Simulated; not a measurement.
Reactions of C2H7FOSi (`C[SiH2]C(O)F`).

Calculated with an electronic-structure code (gas phase, PBE0-D4/def2-TZVP geometries, no zero-point term in ΔE). CBS: MP2 limit from def2 TZ/QZ plus the TZ coupled-cluster correction, frozen cores. This one scheme is used for every species, atoms too. Functionals use def2-TZVPP. Open shells (•) are unrestricted, without spin–orbit coupling. Spin–orbit coupling would lower the free atoms: a little for C, F, O, Si. Elements past krypton have def2 core potentials. Bonds to Te are less sure, by a few kJ/mol each and by 10 to 20 or more in all where they break to atoms, as the def2 sets lack core-valence functions. Each species was taken in one conformer, which may not be the lowest.

```tsv
reaction	HF/CBS(def2) (kJ/mol)	PBE0-D4 (kJ/mol)	CCSD(T)/CBS(def2) (kJ/mol)
`C[SiH2]C(O)F` → `CC(O)F` + `[SiH2]`	197	238	225
`C[SiH2]C(O)F` + BH₃ → `BC(O)[SiH2]C` + H–F	-36	-84	-82
`C[SiH2]C(O)F` + H₂ → `OC(F)[SiH3]` + CH₄	-44	-21	-21
`C[SiH2]C(O)F` + H₂O → `C[SiH2]C(O)O` + H–F	14	3	2
`C[SiH2]C(O)F` + `OC1(F)C=C1` → `COC1(F)C=C1` + `OC(F)[SiH3]`	77	92	91
`C[SiH2]C(O)F` + H₂Te → `OC(F)[TeH]` + `C[SiH3]`	28	18	17
`C[SiH2]C(O)F` + `BN[SiH](C)C` → `BN([SiH2]C)[SiH](C)C` + `OCF`	-77	-71	-76
`C[SiH2]C(O)F` → 2 C• + F• + 7 H• + O• + Si•	3164	4335	4349
`C[SiH2]C(O)F` + `CBS` → `CBS[SiH2]C` + `OCF`	-85	-84	-84
`C[SiH2]C(O)F` → `OCF` + `C[SiH]`	187	218	209
```

Largest T1 diagnostic: 0.014, for `[SiH2]`.

Wall times of runs on species here (2 to 21 atoms): PBE0-D4/def2-TZVPP single point (22 runs), 0.05 to 10 s each on 2 to 4 threads, plus one NVIDIA H100 GPU for one of the runs; PBE0-D4/def2-TZVP vibrational analysis (17 runs), 0.15 s to 4.5 min each on 2 to 4 threads. They ran on various AMD EPYC, Arm Neoverse and Intel Xeon processors (where recorded). Some hosts and some GPUs were shared, so the times are rough. The program was a development build.
